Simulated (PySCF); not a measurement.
In(Cl)2(Me)(OH2) (CH5Cl2InO), SMILES O.[CH3][In]([Cl])[Cl] (of its parts, which are bonded in the computed structure), neutral, multiplicity 1.

Geometry: B3LYP-D3(BJ)/def2-SVP. The structure was generated by enumeration; whether it is a known compound was not checked. The def2 effective core potentials stand for the cores of In; spin–orbit coupling is left out.

Calculation: PBE/def2-TZVP (PySCF).

Gas-phase values at a fixed geometry.

Computed frontier levels, gap, dipole moment and polarisability:
```json
{
 "highest_occupied_level": "-7.02 eV",
 "lowest_empty_level": "-2.20 eV",
 "orbital_gap": "4.83 eV",
 "dipole_moment": "2.94 D",
 "quadrupole, principal values (traceless, Buckingham form, about the centre of nuclear charge)": "-10.97, -3.73, 14.70 D·Å",
 "mean_static_polarisability": "84.2 bohr³ (12.48 Å³)",
 "polarisability_principal_values": "67.5, 89.9, 95.3 bohr³"
}
```
